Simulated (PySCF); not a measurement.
Isomers of C4H12OSi2, mass 132.043 u with the commonest isotopes. Theory: PBE0-D3(BJ)/def2-SVP geometry optimisation, gas phase in PySCF. One conformer each, none proved a minimum here; rigid rotors.

Question: Order these by dipole moment, smallest first.
A. `[CH3:1][CH2:2][Si@@H:3]1[CH2:4][CH2:5][SiH2:6][O:7]1` with C1–C2–Si3–C4 -65°, C2–Si3–C4–C5 -146°, Si3–C4–C5–Si6 33°, C4–C5–Si6–O7 -27°, C5–Si6–O7–Si3 9°
B. `[SiH3:1][O:2][SiH:3]1[CH2:4][CH2:5][CH2:6][CH2:7]1` with Si1–O2–Si3–C4 -170°, O2–Si3–C4–C5 -128°, Si3–C4–C5–C6 35°, C4–C5–C6–C7 -50°, C5–C6–C7–Si3 38°
C. `[CH3:1][CH2:2][O:3][SiH:4]1[CH2:5][SiH2:6][CH2:7]1` with C1–C2–O3–Si4 -176°, C2–O3–Si4–C5 -72°

Answer: B (0.71 D), C (1.04 D), A (1.71 D).

Question: Order these by rotational constant B, largest first.
A. `[SiH3:1][O:2][SiH:3]1[CH2:4][CH2:5][CH2:6][CH2:7]1` with Si1–O2–Si3–C4 -170°, O2–Si3–C4–C5 -128°, Si3–C4–C5–C6 35°, C4–C5–C6–C7 -50°, C5–C6–C7–Si3 38°
B. `[CH3:1][CH2:2][Si@@H:3]1[CH2:4][CH2:5][SiH2:6][O:7]1` with C1–C2–Si3–C4 -65°, C2–Si3–C4–C5 -146°, Si3–C4–C5–Si6 33°, C4–C5–Si6–O7 -27°, C5–Si6–O7–Si3 9°
C. `[CH3:1][CH2:2][O:3][SiH:4]1[CH2:5][SiH2:6][CH2:7]1` with C1–C2–O3–Si4 -176°, C2–O3–Si4–C5 -72°

Answer: B (1081 MHz), A (913.2 MHz), C (860.9 MHz).

Question: Order these by out-of-plane moment Σ m c² = (Ia + Ib − Ic)/2, smallest first.
A. `[CH3:1][CH2:2][Si@@H:3]1[CH2:4][CH2:5][SiH2:6][O:7]1` with C1–C2–Si3–C4 -65°, C2–Si3–C4–C5 -146°, Si3–C4–C5–Si6 33°, C4–C5–Si6–O7 -27°, C5–Si6–O7–Si3 9°
B. `[SiH3:1][O:2][SiH:3]1[CH2:4][CH2:5][CH2:6][CH2:7]1` with Si1–O2–Si3–C4 -170°, O2–Si3–C4–C5 -128°, Si3–C4–C5–C6 35°, C4–C5–C6–C7 -50°, C5–C6–C7–Si3 38°
C. `[CH3:1][CH2:2][O:3][SiH:4]1[CH2:5][SiH2:6][CH2:7]1` with C1–C2–O3–Si4 -176°, C2–O3–Si4–C5 -72°

Answer: A (27.13 u·Å²), B (37.24 u·Å²), C (48.98 u·Å²).

| SMILES | point group | Ia (u·Å²) | Ib (u·Å²) | Ic (u·Å²) | κ | μa (D) | μb (D) | μc (D) |
| --- | --- | --- | --- | --- | --- | --- | --- | --- |
| [SiH3]O[SiH]1CCCC1 | C1 | 123.01 | 553.43 | 601.96 | -0.95 | 0.66 | 0.27 | 0.09 |
| CC[Si@@H]1CC[SiH2]O1 | C1 | 133.32 | 467.38 | 546.45 | -0.89 | 0.60 | 1.53 | 0.48 |
| CCO[SiH]1C[SiH2]C1 | C1 | 119.81 | 587.01 | 608.87 | -0.98 | 0.64 | 0.67 | 0.47 |

Cost: 3 timed runs behind this (PBE0-D3(BJ)/def2-SVP geometry optimisation; inputs of 19 atoms) took 68 s to 7.2 min of wall time each, on one thread of Arm Neoverse N1 or Arm Neoverse V2 (where recorded). Some hosts were shared with other jobs, which can slow a run.
